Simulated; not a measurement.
Reactions of CH9BSiSn, SMILES `C[B]([SiH3])[SnH3]`.

Gas-phase electronic energies from the program, PBE0-D4/def2-TZVP geometries. CCSD(T)/CBS adds triple-zeta CCSD(T) − MP2 to the extrapolated MP2 energy (def2 sets, frozen cores). This one scheme is used for every species. DFT in def2-TZVPP. def2 core potentials past Kr. For Ga, Sn outer-core shells are correlated without core-valence functions, which leaves a few kJ/mol of doubt a bond. Scalar relativity is left out up to krypton. Each species was taken in one conformer, which may not be the lowest.

| reaction | B2PLYP (kJ/mol) | CCSD(T)/CBS(def2) (kJ/mol) |
| --- | --- | --- |
| `C[B]([SiH3])[SnH3]` + CH₃NH₂ → `CNB(C)[SiH3]` + `[SnH4]` | -158 | -146 |
| `C[B]([SiH3])[SnH3]` + `FC(F)(F)Cl` → `CB([SiH3])Cl` + `F[C](F)(F)[SnH3]` | -138 | -131 |
| `C[B]([SiH3])[SnH3]` + `C=C[SiH3]` → `C=C[SiH2][SnH3]` + `CB[SiH3]` | -30 | -25 |
| `C[B]([SiH3])[SnH3]` + `CC(C)[SiH3]` → `CB([SiH3])[SiH3]` + `C[CH](C)[SnH3]` | 29 | 28 |
| `C[B]([SiH3])[SnH3]` + `C=NC` → `C=NB(C)[SiH3]` + `[CH3][SnH3]` | -172 | -161 |
| `C[B]([SiH3])[SnH3]` + H–F → `CB(F)[SiH3]` + `[SnH4]` | -158 | -134 |
| `C[B]([SiH3])[SnH3]` + `[NH2][GaH][CH2]F` → `F[CH2][GaH][SnH3]` + `CB(N)[SiH3]` | -155 | -145 |
| `C[B]([SiH3])[SnH3]` + `NCF` → `FC[NH][SnH3]` + `CB[SiH3]` | 4 | 10 |
| `C[B]([SiH3])[SnH3]` → `[CH3][SnH2][BH][SiH3]` | 26 | 22 |
| `C[B]([SiH3])[SnH3]` + `C[O][Al]([OH])[OH]` → `[OH][Al]([OH])[O][SiH3]` + `C[B](C)[SnH3]` | -235 | -234 |

Largest T1 diagnostic: 0.015, for `C=NB(C)[SiH3]`.

Wall times of runs on species here (2 to 15 atoms): PBE0-D4/def2-TZVPP single point (27 runs), 0.15 to 7 s each on 2 to 4 threads, plus one NVIDIA H100 GPU for one of the runs; PBE0-D4/def2-TZVP vibrational analysis (19 runs), 1.2 s to 7.9 min each on 2 to 4 threads, plus one NVIDIA H100 GPU for one of the runs. They ran on various AMD EPYC, Arm Neoverse and Intel Xeon processors (where recorded). Some hosts and some GPUs were shared, and the program was a development build.
